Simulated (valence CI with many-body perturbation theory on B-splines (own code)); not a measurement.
The numbers below are computed, except where a source is named.
**Ra⁸²⁺: what the settings do**

Method: relativistic CI+MBPT: four valence electrons over a frozen Dirac-Fock core [He], radial functions for each j: 6 s, 6 p, 5 d, 3 f, 1 g, with the one-electron correlation potential Σ1, the two-electron term Σ2, the three-electron term Σ3, Breit, model QED; selected CI, second order for the rest, scaled by the run's own slope (own B-spline code, finite nucleus).

No measured spectrum was set against this ion. As an estimate, large intervals hold to a few tenths of a per cent, small ones and those within an open d or f shell to about a per cent.

The reference run has the lowest level (2s^2 2p1/2^2) J=0 and an ionisation energy of 27832.3 eV. Its largest variational space holds 7320 state functions.

Levels are named by their leading jj configuration (3d3/2^4 stands for four electrons in 3d with j = 3/2), which in mixed levels can hold well under half, so a name can repeat and another be missing. Letters in brackets count levels of one name in rising energy.

Changed runs:
A. orbitals per symmetry with explicit Σ2 and valence Breit (the others get mean screening factors) 5 → 1; highest l with Σ1, explicit Σ2 and valence Breit (higher l get mean screening factors) 3 → 1
B. scale of Σ1 1 → 0
C. selection threshold (hartree) 2e-08 → 1e-05
D. size limit of the variational space 10000 → 300; second order for the rest on → off (bad on purpose)

Excitation energies of the reference run in Ry, and shifts in cm⁻¹:

| Level | Reference | A | B | C | D |
| --- | --- | --- | --- | --- | --- |
| (2s^2 2p1/2 2p3/2) J=1 | 235.77 | -2768 | -3053 | -5.8 | +4423 |
| (2s^2 2p1/2 2p3/2) J=2 | 237.05 | -2987 | -3052 | -5.2 | +5480 |
| (2s 2p1/2^2 2p3/2) J=2 | 265.72 | -1600 | +798 | -5.8 | +7924 |
| (2s 2p1/2^2 2p3/2) J=1 | 273.95 | +184 | +796 | -6.8 | +12095 |
| (2s^2 2p3/2^2) J=2 | 475.87 | -3849 | -6077 | -3.8 | +3549 |
| (2s^2 2p3/2^2) J=0 | 481.86 | -1685 | -6087 | -1.9 | +1968 |
| (2s 2p1/2 2p3/2^2) J=2 [a] | 499.04 | -3922 | -2255 | -4.6 | +4119 |
| (2s 2p1/2 2p3/2^2) J=3 | 502.47 | -4890 | -2249 | -16 | +3012 |
| (2s 2p1/2 2p3/2^2) J=0 | 509.01 | -342 | -2269 | -3.8 | +2196 |
| (2s 2p1/2 2p3/2^2) J=1 [a] | 511.10 | -2539 | -2254 | -6.3 | +7793 |
| (2s 2p1/2 2p3/2^2) J=2 [b] | 511.55 | -2849 | -2255 | -8.0 | +7357 |
| (2s 2p1/2 2p3/2^2) J=1 [b] | 512.02 | -1114 | -2261 | -6.8 | +9700 |
| Ionisation energy (eV) | 27832.3 | -0.7 | -0.7 | 0 | -0.37 |

Timing: 5 timed runs behind this needed 1.8 to 5.2 s of wall time each (median 3.8 s), on one thread of Arm Neoverse V2. The hosts were shared with other jobs.
